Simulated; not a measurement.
Species: Am I. Configuration: [Rn] 5f6 7s2 7p1 (not the ground configuration).

Method: scalar-relativistic Kohn-Sham, PBE, spin-unpolarised, spherical densities, point nucleus; computed with a radial shooting solver on a logarithmic mesh with Libxc functionals.

Energy parts (hartree):
part                       energy
total                 -30390.2741
kinetic                36322.0498
electron-nucleus      -77446.3589
Hartree                11234.1627
exchange-correlation    -500.1277

Orbitals (lengths in bohr, moments of r in powers of bohr; <r^-3> diverges for s and p1/2; r(max) is where P^2 peaks):
orbital  occ.  eigenvalue (hartree)   <1/r>    r(max)  <r^-3>
1s          2             -4618.228   130.7  0.007640       -
2s          2             -874.3867   30.79   0.04588       -
2p          6             -717.1729   25.17   0.03962   54570
3s          2             -223.2156   11.31    0.1302       -
3p          6             -179.9495   9.738    0.1339   13410
3d         10             -144.4685   9.000    0.1096    1444
4s          2             -58.11442   4.942    0.2894       -
4p          6             -44.01242   4.305    0.3111    3586
4d         10             -30.52731   3.888    0.3138   354.3
4f         14             -16.46796   3.548    0.2709   80.31
5s          2             -13.24945   2.253    0.5962       -
5p          6              -8.82144   1.932    0.6644   880.8
5d         10              -4.34608   1.613    0.7462   71.98
5f          6              -0.31558   1.055    0.9471   7.787
6s          2              -2.08388  0.9645     1.258       -
6p          6              -1.02454  0.7595     1.510   141.1
7s          2              -0.21255  0.3379     3.202       -
7p          1              -0.07168  0.2287     4.516   10.12

The highest occupied level is 7p at -1.950 eV. Summed over all electrons, <r^2> = 116.5 bohr^2, which gives a Langevin (diamagnetic) susceptibility term of -92.2 x 10^-6 cm^3/mol. The density falls to 0.001 e/bohr^3 at r = 5.52 bohr.

The calculation behind this took 0.17 s of wall time on one thread (processor not recorded).
